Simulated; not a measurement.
Species: Lu11+. Configuration: [Kr] 4d10 4f(5/2: 5, 7/2: 5) 5s2 5p(1/2: 2, 3/2: 0) (not the ground configuration). Method: Dirac Kohn-Sham, relativistic LDA (MacDonald-Vosko exchange, VWN5 correlation), spin-unpolarised, spherical densities, finite nucleus; Fermi nuclear charge, rms radius 5.37 fm; computed with a radial shooting solver on a logarithmic mesh with Libxc functionals.

Normalised radial functions P(r) = r R(r) (large component), r in bohr:

```
   r/bohr * 5s1/2, o 5p1/2, + 5p3/2 (the largest magnitude, 1.19, reaches the edge; | marks zero, & curves that meet)
 0.001816                             & *
 0.002081                             &  *
 0.002384                             &  *
 0.002731                             &  *
 0.003129                             +o *
 0.003585                             +o  *
 0.004107                             +o  *
 0.004705                             +o  *
  0.00539                             |&  *
 0.006176                             |&   *
 0.007075                             |&   *
 0.008106                             |+o  *
 0.009213                             |+o  *
  0.01056                             | &  *
  0.01209                             | +o*
  0.01385                             |  &*
  0.01587                             |  &o
  0.01819                             | * +o
  0.02083                             |*  +o
  0.02387                             *    +o
  0.02735                           * |     &
  0.03133                          *  |     +o
   0.0359                        *    |      &
  0.04113                       *     |      &
  0.04712                      *      |     o+
  0.05355                      *      |     &
  0.06135                      *      |   o+
  0.07029                       *     | o+
  0.08053                          * o|+
  0.09226                          o+ *
   0.1057                       o +   |   *
   0.1211                    o +      |      *
   0.1387                   o+        |         *
    0.159                   &         |          *
   0.1821                    +o       |        *
   0.2086                       + o   |     *
    0.239                            +*o
   0.2739                       *     |   +  o
   0.3113                 *           |        +  o
   0.3566              *              |            +o
   0.4086              *              |             &
   0.4681                  *          |         o +
   0.5363                          *  |   o  +
   0.6144                        o   +|      *
   0.7039               o   +         |               *
   0.8064        o  +                 |                      *
   0.9239    o +                      |                          *
    1.059   &                         |                          *
    1.213    +o                       |                      *
    1.389        + o                  |                *
    1.579             + o             |           *
    1.809                   +o        |      *
    2.073                       +o    |  *
    2.375                          +o |*
    2.721                            &*
    3.117                             &
    3.571                             &
```

5s1/2: eigenvalue -244.97 eV, 4 radial nodes at r = 0.0233, 0.0925, 0.240, 0.559 bohr, <r> = 1.03 bohr, 90 % of the charge inside 1.45 bohr. 5p1/2: eigenvalue -215.26 eV, 3 radial nodes at r = 0.0781, 0.231, 0.570 bohr, <r> = 1.09 bohr, 90 % of the charge inside 1.54 bohr. 5p3/2 (empty): eigenvalue -203.54 eV, 3 radial nodes at r = 0.0856, 0.247, 0.606 bohr, <r> = 1.15 bohr, 90 % of the charge inside 1.62 bohr.

Cost: the calculation behind this took 0.13 s on one thread (processor not recorded).
